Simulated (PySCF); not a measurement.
# Removing the step error of a finite difference

System: C$_{6}$H$_{7}$O (SMILES [OH2+]c1ccccc1), charge +1, singlet, at a GFN2-xTB geometry, atoms displaced at random by about 0.08 Å a coordinate. Level: PySCF with HF/STO-3G, gradient. Sums are taken with unrounded values, so a last digit can differ.

Central differences of the energy along x of atom 8 gave a gradient component of -0.048794 Eh/bohr at step 0.05 and -0.046971 Eh/bohr at step 0.2 (atomic units).

Q: Extrapolate to zero step.

A: The leading error of a symmetric difference goes as h², so A(h) = A0 + c h². Then c = (-0.046971 - (-0.048794))/(0.2² - 0.05²) = 0.0486 (atomic units) and A0 = -0.048794 - c × 0.05² = -0.048916 Eh/bohr. The analytic value from the same program and level is -0.048917 Eh/bohr: the smaller step missed it by 0.000123, the extrapolation by 0.000001.
